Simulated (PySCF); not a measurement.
Diatomics of Cl with the sixth-period p block

PBE0 with triple-zeta basis sets in PySCF, for the lowest determinant that a PBE0 search found; no spin–orbit coupling. De refers to high-spin ground-configuration atoms. A positive dipole means M(−)Cl(+).

```tsv
M	basis	state (unpaired electrons)	Re (Å)	ωe (cm⁻¹)	De (eV)	μ (D)
Tl	x2c-TZVPPall	singlet (closed shell)	2.496	285	n/a	-4.41
Pb	x2c-TZVPPall	doublet (π ↑)	2.453	319	3.80	-3.47
Bi	x2c-TZVPPall	triplet (π ↑↑)	2.426	342	3.10	-2.90
At	def2-TZVPP	singlet (closed shell)	2.407	368	2.34	-1.82
```

The shortest bond is that of AtCl (2.407 Å), the longest that of TlCl (2.496 Å).

The rows differ in basis set, which adds steps of its own.

Relativity is treated differently too: Tl spin-free X2C; Pb spin-free X2C; Bi spin-free X2C; At scalar-relativistic core potentials.

De is n/a where a free atom or ion gave no sound limit at this level.

The state changes along the series, so neighbouring rows are not always alike in their bonding.

Spin–orbit coupling is left out, which matters for elements this heavy, above all for dissociation energies. States were picked by a PBE0 search and need not be the measured ground states.
